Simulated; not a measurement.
Bh V, 103 electrons, occupied as [Rn] 5f14 6d2 7s1 (not the ground configuration). All-electron calculation, scalar-relativistic Kohn-Sham, LDA (Slater exchange, Perdew-Wang correlation), spin-polarised, spherical densities, finite nucleus; open shells are filled with parallel spins first (spin-orbit coupling, left out, can overturn this in heavy ions); Fermi nuclear charge, rms radius 5.97 fm (estimated from 0.836 A^(1/3) + 0.57 fm). Program: a radial shooting solver on a logarithmic mesh with Libxc functionals.

Normalised radial functions P(r) = r R(r), r in bohr:

r            6d up    7s up
0.0007404   0.0000   0.0454
0.0008689   0.0000   0.0494
0.001011    0.0000   0.0532
0.001178    0.0000   0.0572
0.001371    0.0000   0.0611
0.001596    0.0001   0.0649
0.001858    0.0001   0.0685
0.002163    0.0002   0.0716
0.002538    0.0002   0.0743
0.002955    0.0004   0.0760
0.00344     0.0005   0.0766
0.004005    0.0008   0.0757
0.004662    0.0011   0.0729
0.005427    0.0017   0.0677
0.006318    0.0025   0.0599
0.007414    0.0037   0.0484
0.008632    0.0054   0.0340
0.01005     0.0078   0.0162
0.0117      0.0113  -0.0047
0.01362     0.0161  -0.0280
0.01585     0.0227  -0.0523
0.01846     0.0318  -0.0757
0.02166     0.0446  -0.0960
0.02521     0.0604  -0.1078
0.02935     0.0801  -0.1083
0.03417     0.1038  -0.0944
0.03978     0.1304  -0.0641
0.04631     0.1581  -0.0184
0.05392     0.1832   0.0376
0.06327     0.2009   0.0970
0.07366     0.2022   0.1392
0.08575     0.1808   0.1521
0.09983     0.1311   0.1240
0.1162      0.0522   0.0533
0.1353     -0.0490  -0.0461
0.1575     -0.1554  -0.1445
0.1848     -0.2446  -0.2045
0.2152     -0.2773  -0.1860
0.2505     -0.2366  -0.0855
0.2916     -0.1183   0.0688
0.3395      0.0561   0.2167
0.3952      0.2406   0.2879
0.4601      0.3764   0.2358
0.5399      0.4104   0.0537
0.6286      0.3152  -0.1759
0.7317      0.1106  -0.3669
0.8519     -0.1587  -0.4377
0.9917     -0.4350  -0.3504
1.155      -0.6649  -0.1219
1.344      -0.8117   0.1857
1.577      -0.8592   0.5037
1.836      -0.8078   0.7197
2.138      -0.6841   0.8037
2.488      -0.5203   0.7508
2.897      -0.3519   0.5975
3.373      -0.2083   0.4049
3.926      -0.1060   0.2313
4.607      -0.0432   0.1048
5.364      -0.0150   0.0399
6.244      -0.0041   0.0120
7.269      -0.0009   0.0028

6d up: eigenvalue -45.065 eV, 3 radial nodes at r = 0.126, 0.324, 0.781 bohr, <r> = 1.80 bohr, 90 % of the charge inside 2.62 bohr. 7s up: eigenvalue -43.414 eV, 6 radial nodes at r = 0.0113, 0.0488, 0.126, 0.273, 0.560, 1.23 bohr, <r> = 2.32 bohr, 90 % of the charge inside 3.25 bohr.

Timing: the run behind this took 0.48 s (wall time) on one thread (processor not recorded).
